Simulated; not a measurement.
`[SiH3][SiH]1[CH2][GeH2]1` + `[NH2][In]([OH])[SH]` → `[NH2][In]([SH])[O][SiH3]` + `[CH2]1[SiH2][GeH2]1`  (cleavage of the Si–Si bond)

Program: an electronic-structure code. Geometries: PBE0-D4/def2-TZVP. ΔE: electronic, gas phase. CBS: MP2 limit from def2 TZ/QZ plus the TZ coupled-cluster correction, frozen cores. Functionals use def2-TZVPP. B3LYP here is the variant with VWN-RPA as its local correlation; programs differ in this. def2 core potentials past Kr. For Ge, In outer-core shells are correlated without core-valence functions, which leaves a few kJ/mol of doubt a bond. Scalar relativity is left out up to krypton. Each species was taken in one conformer, which may not be the lowest.

`[SiH3][SiH]1[CH2][GeH2]1`:

```xyz
12

Si   -1.204   -1.535    1.038
Si    0.107   -0.572   -0.619
C     1.451    0.639   -0.063
Ge    0.017    1.707   -0.950
H    -1.463   -0.496    2.071
H    -0.524   -2.691    1.685
H    -2.500   -1.998    0.477
H     0.471   -1.438   -1.769
H     1.582    0.802    1.004
H     2.403    0.600   -0.586
H    -0.771    2.625   -0.016
H     0.430    2.357   -2.271
```

`[NH2][In]([OH])[SH]`:

Cartesian coordinates in Å:
```
N 1.593 0.371 0.471
In -0.230 -0.099 -0.238
O -0.362 -0.227 -2.210
S -2.123 -0.691 1.075
H 1.621 0.844 1.362
H 2.186 0.865 -0.182
H -1.215 -0.544 -2.515
H -1.470 -0.519 2.237
```

`[NH2][In]([SH])[O][SiH3]`:

```xyz
11

N    -0.281   -1.901   -1.243
In   -1.129   -0.223   -0.542
S    -3.280    0.681   -0.883
O     0.079    0.997    0.456
Si    1.606    0.912    1.003
H    -0.894   -2.685   -1.417
H     0.524   -2.217   -0.718
H    -2.951    1.798   -0.209
H     2.151   -0.477    0.885
H     1.669    1.301    2.438
H     2.505    1.814    0.231
```

`[CH2]1[SiH2][GeH2]1`:

Cartesian coordinates in Å:
```
C -0.971 -0.193 0.222
Si 0.339 -0.536 -1.083
Ge 0.718 0.723 0.801
H -1.796 0.462 -0.045
H -1.298 -1.021 0.845
H 0.158 0.107 -2.406
H 0.842 -1.926 -1.184
H 1.359 0.136 2.059
H 0.648 2.250 0.791
```

```
             level  ΔE (kJ/mol)  difference from CCSD(T)/CBS
            PBE-D4        -64.7                         28.3
         r2SCAN-D4        -85.5                          7.5
           PBE0-D4        -74.8                         18.2
           ωB97X-V        -92.2                          0.8
           ωB97M-V        -96.0                         -3.0
            B2PLYP        -96.8                         -3.8
               PBE        -65.7                         27.3
            r2SCAN        -85.7                          7.3
              PBE0        -75.8                         17.2
             B3LYP        -92.9                          0.1
SCS-MP2/def2-TZVPP       -104.2                        -11.2
     HF/def2-QZVPP       -125.3                        -32.3
    MP2/def2-QZVPP        -98.6                         -5.6
      HF/CBS(def2)       -125.6                        -32.6
     MP2/CBS(def2)        -97.4                         -4.4
    CCSD/CBS(def2)        -97.4                         -4.4
       CCSD(T)/CBS        -93.0                            0
```

Largest T1 diagnostic among the species: 0.015.

In def2-TZVPP, CCSD(T) changes the Hartree–Fock value by +29.2 kJ/mol (the triples alone add +4.4 kJ/mol) and MP2 changes it by +24.7 kJ/mol. From PBE to PBE0 (25 % exact exchange), in def2-TZVPP and without D4, ΔE moves by −10.1 kJ/mol.

CCSD(T)/CBS has its own doubt, a few kJ/mol and more with outer-core shells, so smaller differences from it don't rank the levels.

Wall-clock times of runs on species here (8 to 12 atoms): PBE-D4/def2-TZVPP single point (4 runs), 1.8 to 10 s each on 2 to 4 threads; r2SCAN-D4/def2-TZVPP single point (4 runs), 3.2 to 23 s each on 2 to 4 threads; B97M-V/def2-TZVPP single point (3 runs), 5.5 to 28 s each on 2 to 4 threads; wB97M-V/def2-TZVPP single point (4 runs), 7 to 43 s each on 2 to 4 threads; PBE0-D4/def2-TZVP relaxation (4 runs), 25 s to 1.7 min each on 2 to 4 threads, plus one NVIDIA H100 GPU for one of the runs; PBE0-D4/def2-TZVP vibrational analysis (2 runs), 84 s to 2 min each on 4 threads. They ran on AMD EPYC 7B13 or Arm Neoverse V2 (where recorded). Some hosts and some GPUs were shared, and the program was a development build.
